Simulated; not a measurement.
`[SiH3][GaH][SH]` + `CCN` → `CCN[SiH3]` + `[SH][GaH2]`  (cleavage of the Si–Ga bond)

Program: an electronic-structure code. Geometries: PBE0-D4/def2-TZVP. ΔE: electronic, gas phase. CCSD(T)/CBS adds triple-zeta CCSD(T) − MP2 to the extrapolated MP2 energy (def2 sets, frozen cores). DFT in def2-TZVPP. For Ga outer-core shells are correlated without core-valence functions, which leaves a few kJ/mol of doubt a bond. Scalar relativity is left out up to krypton. Each species was taken in one conformer, which may not be the lowest.

| level | ΔE (kJ/mol) | difference from CCSD(T)/CBS |
| --- | --- | --- |
| BLYP-D4 | -18.3 | 2.8 |
| r2SCAN-D4 | -18.4 | 2.7 |
| PBE0-D4 | -12.1 | 9.0 |
| BHLYP-D4 | -27.6 | -6.5 |
| CAM-B3LYP-D4 | -29.3 | -8.2 |
| PBE | -5.3 | 15.8 |
| revPBE | -2.8 | 18.3 |
| r2SCAN | -17.9 | 3.2 |
| CCSD/def2-SVP | -22.4 | -1.3 |
| HF/def2-TZVPP | -37.9 | -16.8 |
| CCSD(T)/CBS | -21.1 | 0 |

Largest T1 diagnostic among the species: 0.014.

From PBE to PBE0 (25 % exact exchange), in def2-TZVPP and without D4, ΔE moves by −6.1 kJ/mol. In def2-TZVPP, CCSD(T) changes the Hartree–Fock value by +16.0 kJ/mol (the triples alone add +2.0 kJ/mol) and MP2 changes it by +8.8 kJ/mol.

CCSD(T)/CBS has its own doubt, a few kJ/mol and more with outer-core shells, so smaller differences from it don't rank the levels.

Wall-clock times of runs on species here (5 to 13 atoms): BLYP-D4/def2-TZVPP single point (4 runs), 0.95 to 8.6 s each; PBE0-D4/def2-TZVP vibrational analysis (4 runs), 30 s to 5 min each. They ran on 2 to 4 threads of AMD EPYC or Intel Xeon Platinum 8259CL (where recorded). Some hosts were shared, and the program was a development build.
